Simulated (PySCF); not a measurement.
# Substituent effects on chemical shifts

Parent skeleton `[O:1]=[CH:2][C:3](=[O:4])[SiH2:5][SiH2:6][PH2:7]`; one hydrogen on atom 2 is replaced by X. Hydrogens on one atom are averaged.

[PySCF: σ from GIAO-PBE0/pcSseg-1; GFN2-xTB structure; in vacuum; relativity neglected; one averaged value for each set of equivalent atoms; one conformer]

Referencing at the same level of theory: H2O for 17O; 13C, 29Si, 1H vs TMS; 31P vs H3PO4.

Parent (X = H): O1 672.7, C2 201.8, C3 252.1, O4 903.8, Si5 -60.0, Si6 -93.9, P7 -274.9, H(Si5) 4.15, H(Si6) 4.57 ppm. Effects are Δδ = δ(X) − δ(H), positive for deshielding.

Known members:
| X | O1 | C2 | C3 | O4 | Si5 | Si6 | P7 | H(Si5) | H(Si6) |
| --- | --- | --- | --- | --- | --- | --- | --- | --- | --- |
| cPr | -77.4 | +8.2 | -4.9 | -29.4 | -18.0 | +16.5 | -26.3 | -0.14 | -0.10 |
| CH2SiH3 | -41.0 | +4.8 | -3.2 | -17.9 | -18.1 | +17.1 | -25.4 | -0.13 | -0.13 |
| propynyl | -23.9 | -9.9 | -8.2 | -31.5 | -5.0 | +7.0 | -17.5 | -0.07 | -0.29 |

Four more derivatives gave (Δδ, ppm):
| compound | O1 | C2 | C3 | O4 | Si5 | Si6 | P7 | H(Si5) | H(Si6) |
| --- | --- | --- | --- | --- | --- | --- | --- | --- | --- |
| 1 | -72.4 | -10.5 | -1.8 | -15.2 | -15.0 | +14.8 | -18.5 | -0.10 | -0.23 |
| 2 | -91.6 | -1.9 | +7.4 | -9.3 | +2.6 | -2.6 | -9.5 | -0.03 | +0.47 |
| 3 | -21.7 | +12.3 | +2.5 | -7.0 | -16.9 | -0.5 | -24.3 | -0.16 | -0.26 |
| 4 | -11.0 | -9.0 | -4.0 | -11.9 | -9.8 | +8.5 | -9.2 | -0.15 | -0.46 |

Question: Their substituents are CH3, ethynyl, isopropenyl, vinyl. Which is which?

Answer: 1: X = vinyl (C=CC(=O)C(=O)[SiH2][SiH2]P); 2: X = isopropenyl (C=C(C)C(=O)C(=O)[SiH2][SiH2]P); 3: X = CH3 (CC(=O)C(=O)[SiH2][SiH2]P); 4: X = ethynyl (C#CC(=O)C(=O)[SiH2][SiH2]P).

Unscaled 17O shifts of doubly bonded oxygen tend to come out too high, by tens of ppm or more. Experimental scales use liquid or dissolved standards, which lie at an offset from isolated H2O (liquid H2O: subtract about 36 ppm) and H3PO4.

Run times: 8 timed runs behind this (PBE0/pcSseg-1 NMR shielding; inputs of 14 to 21 atoms) needed 36 to 89 s of wall time each (median 70 s), on one thread of Arm Neoverse V1. The hosts were shared, so the times are rough.
